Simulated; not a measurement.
Consider the atomization: `C[SiH](C)OP` → 2 C• + 9 H• + O• + P• + Si•.

Computed with an electronic-structure code on PBE0-D4/def2-TZVP structures; ΔE is electronic, products minus reactants. CBS: MP2 limit from def2 TZ/QZ plus the TZ coupled-cluster correction, frozen cores. This one scheme is used for every species, atoms too. Functionals use def2-TZVPP. B3LYP here is the variant with VWN-RPA as its local correlation; programs differ in this. No spin–orbit coupling; open shells (•) take unrestricted orbitals. Spin–orbit coupling would lower the free atoms: a little for C, O, Si. One conformer a species, not always the lowest.

`C[SiH](C)OP`:

Cartesian coordinates in Å:
```
C -1.730 0.815 0.676
Si -0.312 -0.326 0.308
C -0.381 -1.012 -1.421
O 1.071 0.577 0.510
P 2.615 0.026 0.460
H -1.654 1.215 1.689
H -2.682 0.286 0.590
H -1.743 1.656 -0.022
H -0.284 -1.454 1.283
H -0.399 -0.210 -2.163
H 0.487 -1.646 -1.623
H -1.278 -1.622 -1.558
H 3.180 1.038 -0.370
H 3.111 0.655 1.640
```

(1) What is ΔE at CCSD(T)/CBS? (Estimate.)

(2) What do these levels give: r2SCAN-D4, B3LYP-D4, ωB97X-V, ωB97M-V, B2PLYP, B3LYP, HF/def2-TZVPP, SCS-MP2/def2-TZVPP, CCSD(T)/def2-TZVPP, HF/def2-QZVPP, SCS-MP2/def2-QZVPP, CCSD/CBS(def2)? (An estimate is asked.)

Largest T1 diagnostic among the species: 0.012.

## Answers

(1) Computed: +5025.5 kJ/mol.

(2) The calculation gave: r2SCAN-D4 5023.2, B3LYP-D4 5030.9, ωB97X-V 5053.4, ωB97M-V 5050.5, B2PLYP 4965.8, B3LYP 4982.2, HF/def2-TZVPP 3722.4, SCS-MP2/def2-TZVPP 4938.8, CCSD(T)/def2-TZVPP 4893.6, HF/def2-QZVPP 3731.8, SCS-MP2/def2-QZVPP 5027.7, CCSD/CBS(def2) 4967.9 kJ/mol.

From PBE to PBE0 (25 % exact exchange), in def2-TZVPP and without D4, ΔE moves by −51.5 kJ/mol: exact exchange takes away binding that semilocal exchange gives to molecules. In def2-TZVPP, CCSD(T) changes the Hartree–Fock value by +1171.2 kJ/mol (the triples alone add +57.7 kJ/mol) and MP2 changes it by +1198.6 kJ/mol; breaking electron pairs costs correlation energy, which Hartree–Fock lacks. The D4 term adds +48.7 kJ/mol with B3LYP and +26.0 kJ/mol with PBE0; it sums over pairs of atoms, weighted by their polarisabilities, and B3LYP, whose exchange is more repulsive, gets the larger term.

For atomizations the MP2-based limit and the directly extrapolated one differ by several kJ/mol either way, and by 10 to 25 for some Ge, Se and Sn compounds, so smaller differences from it don't rank the levels.

Wall-clock times of runs on species here (14 atoms): r2SCAN-D4/def2-TZVPP single point, 11 s; PBE0-D4/def2-TZVPP single point, 15 s; B3LYP-D4/def2-TZVPP single point, 21 s; wB97M-V/def2-TZVPP single point, 31 s; MP2/def2-QZVPP single point, 98 s; CCSD(T)/def2-TZVPP single point, 9.3 min. They ran on 4 threads of AMD EPYC 9R14. The hosts were shared with other jobs. The program was a development build.
